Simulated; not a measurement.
Cm0.25+, configuration [Rn] 5f5.75 6d1 7s2 7p1 (fractional occupations, a model configuration). All-electron calculation, scalar-relativistic Kohn-Sham, r2SCAN, spin-unpolarised, spherical densities, finite nucleus; meta-GGA in the generalised Kohn-Sham scheme; Fermi nuclear charge, rms radius 5.8153 fm. Program: a radial shooting solver on a logarithmic mesh with Libxc functionals.

Unscreened Slater integrals over Kohn-Sham orbitals (cm^-1).

integral    value
F0(7p,7p)   41807
F2(7p,7p)   22836
F0(7p,6d)   50144
F2(7p,6d)   18816
G1(7p,6d)   11885
G3(7p,6d)  8730.1
F0(7p,7s)   47174
G1(7p,7s)   26580
F0(7p,5f)   54088
F2(7p,5f)  8251.8
G2(7p,5f)  1991.4
G4(7p,5f)  1789.9
F0(6d,6d)   76969
F2(6d,6d)   39889
F4(6d,6d)   26288
F0(6d,7s)   63479
G2(6d,7s)   23009
F0(6d,5f)   96678
F2(6d,5f)   30765
F4(6d,5f)   16138
G1(6d,5f)   16230
G3(6d,5f)   12519
G5(6d,5f)  9537.7
F0(7s,7s)   56723
F0(7s,5f)   71961
G3(7s,5f)  3839.4
F0(5f,5f)  172360
F2(5f,5f)   85879
F4(5f,5f)   56131
F6(5f,5f)   41228

Derived for the open shells (J is the average intra-shell exchange parameter used in DFT+U). 5f: F4/F2 = 0.654, F6/F2 = 0.480, J = (286 F2 + 195 F4 + 250 F6)/6435 = 7119 cm^-1. 6d: Racah B = F2/49 - 5 F4/441 = 516.0 cm^-1, C = 35 F4/441 = 2086 cm^-1, C/B = 4.04, F4/F2 = 0.659, J = (F2 + F4)/14 = 4727 cm^-1. 7p: J = F2/5 = 4567 cm^-1.

The run behind this needed 0.2 s of wall time on one thread (processor not recorded).
